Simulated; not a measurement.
The numbers below are computed, except where a source is named.
Lu III, 69 electrons, occupied as [Xe] 4f14 6s0.5 7s0.5 (fractional occupations, a model configuration). Code: a radial shooting solver on a logarithmic mesh with Libxc functionals. Model: Dirac Kohn-Sham, BLYP, spin-unpolarised, spherical densities, finite nucleus; Fermi nuclear charge, rms radius 5.37 fm.

X-ray form factor f0, the Fourier transform of the density (f0(0) = 69):

sin(theta)/lambda (1/angstrom)  f0 (electrons)
0.05                                    68.040
0.1                                     65.946
0.15                                    63.274
0.2                                     60.090
0.25                                    56.664
0.3                                     53.236
0.4                                     46.835
0.5                                     41.321
0.6                                     36.671
0.8                                     29.338
1                                       23.997
1.25                                    19.542
1.5                                     16.777
2                                       13.269

Time and hardware: the calculation behind this took 0.25 s on one thread (processor not recorded).
